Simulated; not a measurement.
The structure below was handed to an optimiser as a first guess. Cl2H4O2Si2 (intended: SMILES O[SiH](O)[SiH](Cl)Cl), every atom displaced at random, sigma 0.10 A.

```xyz
10

O     -1.6922    -1.0056    -1.0538
Si    -0.7628     0.1090     0.1372
O     -1.4125     1.7986     0.1006
Si     1.5112    -0.1247    -0.0086
Cl     1.8113     0.7140    -1.9372
Cl     2.0227    -2.1048     0.2159
H     -1.3477    -1.8169    -0.7513
H     -1.2207    -0.3314     1.5873
H     -0.9904     2.1333     0.7545
H      2.0810     0.6284     0.9554
```
Charge 0, spin multiplicity 1.

Q: Describe the outcome of relaxing it with PBE0/def2-TZVP, restricted.

A: After 45 energy evaluations the energy has fallen by 224.7 kJ/mol and the intended bonds are there. The end point (C1): minimum.

Final geometry:
Bonds (Å): O1–Si2 1.640, O1–H7 0.960, Si2–O3 1.642, Si2–Si4 2.350, Si2–H8 1.482, O3–H9 0.959, Si4–Cl5 2.066, Si4–Cl6 2.054, Si4–H10 1.480; angles (°): Si2–O1–H7 117.3, O1–Si2–O3 114.3, O1–Si2–Si4 109.2, O1–Si2–H8 104.5, O3–Si2–Si4 103.2, O3–Si2–H8 111.5, Si4–Si2–H8 114.5, Si2–O3–H9 118.8, Si2–Si4–Cl5 106.0, Si2–Si4–Cl6 110.1, Si2–Si4–H10 117.6, Cl5–Si4–Cl6 108.8, Cl5–Si4–H10 106.9, Cl6–Si4–H10 107.1.

On the way the run lingered on a plateau 10.15 kJ/mol above its end. Bonds are judged by distance (1.2 times the sum of covalent radii, 1.32 for bridging hydrogen, 1.5 where pieces are held stiffly; atoms across a flat four-ring of two O, N, S or halogen bridges, and doubly bridged s-block atoms, are not joined).
